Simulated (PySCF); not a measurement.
A GIAO shielding run with PySCF 2.14.0 with density-fitted response routines (density fitting, scalar relativity only through the core potential, gas phase) on NbSe(NH2)3, H6N3NbSe:

```
$ OMP_NUM_THREADS=1 python probes_run.py task.json out

{"job": {"kind": "nmr", "xc": "PBE0", "basis": {"default": "pcSseg-1", "Nb": "def2-TZVP"}}, "charge": 0, "multiplicity": 1}
Nb     0.062240     0.043448     0.433842
Se     0.346422     0.302727     2.697559
N      1.799971    -0.061503    -0.474222
H      1.992897     0.345271    -1.386676
H      2.671998    -0.331301    -0.024733
N     -0.934911     1.558942    -0.317236
H     -0.994258     2.477337     0.117279
H     -1.633535     1.482200    -1.052999
N     -0.936697    -1.602505     0.050557
H     -0.742024    -2.220043    -0.734451
H     -1.534042    -2.080064     0.721970
```

Hardware: 1 thread of an Arm Neoverse V2, shared host. The job also computes population analyses, field gradients.

Question: How large is the calculation?

Answer: 74 electrons, 162 basis functions and 946 auxiliary functions.

Question: How long does it take, and how much memory does it need?

Answer: 23 s of wall time, with 15 SCF cycles and 5 response iterations; peak memory 1.1 GiB. Times on a shared host scatter by some tens of per cent.

Question: And these other runs on the same molecule and hardware: GIAO shielding at KT2/pcSseg-1 (def2-TZVP on Nb)?

Answer: KT2/pcSseg-1 (def2-TZVP on Nb): 162 functions, 27 s.
